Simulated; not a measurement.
Nb+, 40 electrons, occupied as [Kr] 4d4.

Calculated with a radial shooting solver on a logarithmic mesh with Libxc functionals: Dirac Kohn-Sham, PBE, spin-unpolarised, spherical densities, point nucleus; open shells fill j = l - 1/2 first.

Energy parts (eV):
part                       energy
total                 -103944.271
kinetic                107599.073
electron-nucleus      -250779.272
Hartree                 42467.515
exchange-correlation    -3231.587

Orbitals (lengths in bohr, moments of r in powers of bohr; r(max) is where P^2 peaks):
orbital,occ.,eigenvalue (eV),<r^2>,r(max)
1s1/2,2,-18806.16,0.001757,0.02349
2s1/2,2,-2635.270,0.02938,0.1333
2p1/2,2,-2418.866,0.02224,0.1039
2p3/2,4,-2323.084,0.02361,0.1076
3s1/2,2,-444.8789,0.2251,0.3957
3p1/2,2,-363.4049,0.2243,0.3833
3p3/2,4,-347.8922,0.2349,0.3925
3d3/2,4,-204.0616,0.2241,0.3330
3d5/2,6,-201.1741,0.2276,0.3357
4s1/2,2,-64.6489,1.529,1.033
4p1/2,2,-42.2623,1.893,1.108
4p3/2,4,-40.1759,1.988,1.134
4d3/2,4,-9.3315,5.185,1.486
4d5/2,0,-9.1656,5.307,1.499

The highest occupied level is 4d3/2 at -9.331 eV. The density falls to 0.001 e/bohr^3 at r = 4.08 bohr.

Cost: the run behind this took 0.13 s of wall time on one thread (processor not recorded).
